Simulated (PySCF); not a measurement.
# Working out the ionisation energy of Ti+

Ti+ [Ar] 3d2 4s1 (4F) → Ti(2+) [Ar] 3d2 (3F). Computed with PySCF 2.14 in jorge-TZP-DKH (9s6p3d2f1g, 65 functions), with the spin-free X2C one-electron Hamiltonian (Gaussian nucleus). Frozen: [Ne]. Energies in hartree (1 hartree = 27.21139 eV):

```json
{"part": "UHF", "Ti+ (lower)": "-852.528612", "Ti(2+) (upper)": "-852.052993"}
{"part": "CCSD correlation", "Ti+ (lower)": "-0.293140", "Ti(2+) (upper)": "-0.273318"}
{"part": "(T)", "Ti+ (lower)": "-0.006045", "Ti(2+) (upper)": "-0.004856"}
```

Task: What does Hartree-Fock give?

Result: (-852.052993) − (-852.528612) = 0.475619 hartree = 12.942 eV.

Task: What do CCSD and CCSD(T) give?

Result: The CCSD correlation energies differ by 0.019822 hartree = 0.539 eV and the triples by 0.001189 hartree = 0.032 eV, so CCSD gives 13.481 eV and CCSD(T) 13.513 eV.

A first-order spin-orbit estimate adds -0.002 eV to CCSD(T) (valence and next inner shell), giving 13.511 eV against 13.575 eV (measured; NIST Atomic Spectra Database, ionization energies).

What remains against the reference includes basis incompleteness, the frozen core and higher excitations.
